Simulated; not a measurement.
Results of a calculation; reference values are marked as such.
Question: All-electron atom: Np in [Rn] 5f5 7s2 (not the ground configuration). Level of theory: non-relativistic Kohn-Sham, PBE, spin-polarised, spherical densities, point nucleus; open shells are filled with parallel spins first (spin-orbit coupling, left out, can overturn this in heavy ions); relativity is left out, which matters for an element this heavy (a radial shooting solver on a logarithmic mesh with Libxc functionals). Some entries of the table are withheld. Estimate them.

orbital,occ.,eigenvalue (eV),<1/r> (bohr^-1)
1s down,1,-102732.4,92.44
1s up,1,-102732.4,92.44
2s up,1,-17849.62,21.93
2s down,1,-17849.58,21.93
2p up,3,-17275.41,21.98
2p down,3,-17275.39,21.98
3s up,1,-4508.257,8.641
3s down,1,-4507.597,8.642
3p up,3,-4226.814,8.607
3p down,3,-4226.210,8.607
3d up,5,-3701.056,8.559
3d down,5,-3700.618,8.560
4s up,1,-1138.341,3.920
4s down,1,-1138.101,3.920
4p up,3,-1008.026,3.844
4p down,3,-1007.768,3.844
4d up,5,-765.0025,3.695
4d down,5,-764.6862,3.695
4f up,7,-428.0963,3.461
4f down,7,-427.5839,3.461
5s up,1,-245.4764,1.819
5s down,1,-243.0828,1.824
5p up,3,-194.9296,1.728
5p down,3,-192.3786,1.735
5d up,5,-106.6433,1.526
5d down,5,-103.7781,1.532
6s up,1,-35.0959,0.7684
6s down,1,-32.9138,0.7547
6p up,3,-21.2892,0.6753
6p down,3,-19.5548,0.6585
5f up,5,-8.3305,1.027
5f down,0,-5.4910,1.005
7s up,1,(1),0.2554
7s down,1,(2),0.2478

Answer: 
(1) 7s up eigenvalue (eV): -3.2681
(2) 7s down eigenvalue (eV): -3.0985

The run behind this took 0.24 s on one thread (processor not recorded).
